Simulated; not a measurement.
Calculated with an electronic-structure code (gas phase, PBE0-D4/def2-TZVP geometries, no zero-point term in ΔE). CBS: MP2 limit from def2 TZ/QZ plus the TZ coupled-cluster correction, frozen cores. Functionals use def2-TZVPP. B3LYP here is the variant with VWN-RPA as its local correlation; programs differ in this. One conformer a species, not always the lowest.

Reaction (redistribution): `C=C[SiH](Cl)N[SiH2]Cl` + `C=C[Si](N)(O)F` → `C=C[SiH](F)N[SiH2]Cl` + `C=C[Si](N)(O)Cl`

```json
{"level": "B3LYP-D4", "ΔE (eV)": "0.04"}
{"level": "ωB97X-V", "ΔE (eV)": "0.03"}
{"level": "B2PLYP", "ΔE (eV)": "0.04"}
{"level": "B3LYP", "ΔE (eV)": "0.04"}
{"level": "HF/def2-TZVPP", "ΔE (eV)": "0.06"}
{"level": "MP2/def2-TZVPP", "ΔE (eV)": "0.05"}
{"level": "SCS-MP2/def2-TZVPP", "ΔE (eV)": "0.05"}
{"level": "CCSD/CBS(def2)", "ΔE (eV)": "0.05"}
```

(1) What does CCSD(T)/CBS give? (Estimate.)

Largest T1 diagnostic among the species: 0.011.

Answers

(1) Computed: +0.05 eV. The listed levels differ from it by -0.01, -0.02, -0.01, -0.01, 0.01, 0.00, 0.00, 0.00 eV.

CCSD(T)/CBS has its own doubt, a few kJ/mol and more with outer-core shells, so smaller differences from it don't rank the levels.

Wall-clock times of runs on species here (12 to 14 atoms): PBE0-D4/def2-TZVPP single point (4 runs), 2.4 to 4.5 s each on 2 to 4 threads, plus one NVIDIA H100 GPU for 3 of the runs; PBE0-D4/def2-TZVP vibrational analysis, 3.8 min on 4 threads. The processor was AMD EPYC 7R13 (where recorded). Some hosts and some GPUs were shared, so the times are rough. The program was a development build.
